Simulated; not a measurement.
Values are calculated unless marked as measured or tabulated.
Lr2+, configuration [Rn] 5f14 7s1.

Code: a radial shooting solver on a logarithmic mesh with Libxc functionals. Model: scalar-relativistic Kohn-Sham, r2SCAN, spin-unpolarised, spherical densities, finite nucleus; meta-GGA in the generalised Kohn-Sham scheme; Fermi nuclear charge, rms radius 5.95 fm (estimated from 0.836 A^(1/3) + 0.57 fm).

Energy parts (Ry):
| part | energy |
|---|---|
| total | -74991.7711 |
| kinetic | 93228.7768 |
| electron-nucleus | -194373.8588 |
| Hartree | 27316.5263 |
| exchange-correlation | -1163.2154 |

Orbitals (lengths in bohr, moments of r in powers of bohr; <r^-3> diverges for s and p1/2):
orbital  occ.  eigenvalue (Ry)  <r^-3>   <1/r>       <r^4>
1s          2        -11313.25       -   153.0   1.045e-07
2s          2        -2217.599       -   36.17  0.00001344
2p          6        -1756.467   78170   27.99  0.00001405
3s          2        -581.5116       -   13.15   0.0004727
3p          6        -456.3412   19880   10.91   0.0006260
3d         10        -366.1129    1955   9.950   0.0004942
4s          2        -159.0309       -   5.761    0.009037
4p          6        -118.2577    5549   4.896     0.01344
4d         10        -83.69459   508.6   4.405     0.01648
4f         14        -49.47919   117.8   4.059     0.01624
5s          2        -38.19512       -   2.668      0.1449
5p          6        -25.09557    1446   2.251      0.2497
5d         10        -13.06756   113.0   1.900      0.4713
6s          2         -6.52269       -   1.135       3.442
6p          6         -3.46569   220.6  0.8667       9.433
5f         14         -2.10172   14.85   1.352       2.855
7s          1         -1.31834       -  0.4143       150.4

The highest occupied level is 7s at -17.937 eV. The electron density at the nucleus is 1.781e+07 e/bohr^3 (large components only). For comparison, the ionisation energy in NIST's Atomic Spectra Database is 21.80 eV (theoretical). In exact Kohn-Sham theory the highest level is minus the ionisation energy, but local and semilocal functionals leave it too shallow, through self-interaction and a potential that decays too fast; potentials with the right tail come closer. The density falls to 0.001 e/bohr^3 at r = 4.05 bohr. Summed over all electrons, <r^2> = 56.98 bohr^2, which gives a Langevin (diamagnetic) susceptibility term of -45.1 x 10^-6 cm^3/mol.

Beside tabulated values, note that spin-unpolarised runs miss the spin-polarisation part of the exchange energy of open shells, and scalar-relativistic runs lack spin-orbit coupling.

The calculation behind this took 0.17 s (wall time) on one thread (processor not recorded).
